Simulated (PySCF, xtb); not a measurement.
C₄H₇NO, SMILES C=C/N=C/CO. One conformer was computed; it need not be the lowest.

Harmonic wavenumbers (cm⁻¹) from GFN2-xTB (xtb) at its own minimum, in rising order: 49, 122, 148, 205, 342, 363, 457, 529, 667, 832, 876, 934, 961, 1002, 1071, 1102, 1136, 1193, 1265, 1287, 1305, 1335, 1376, 1438, 1651, 1712, 2826, 2903, 2916, 2935, 3119, 3154, 3547.

What does ωB97X-D3(BJ)/def2-SVP (PySCF) give at its own minimum? (Estimate from the structure and the level; the computed values follow.)

56, 144, 162, 232, 366, 401, 477, 567, 733, 879, 963, 970, 1017, 1045, 1120, 1138, 1187, 1231, 1325, 1339, 1381, 1411, 1433, 1479, 1756, 1804, 3042, 3061, 3116, 3125, 3187, 3294, 3880. Paired by order, the mean absolute difference is 78 cm⁻¹ and the zero-point energies are 64.0 and 67.6 kcal/mol.
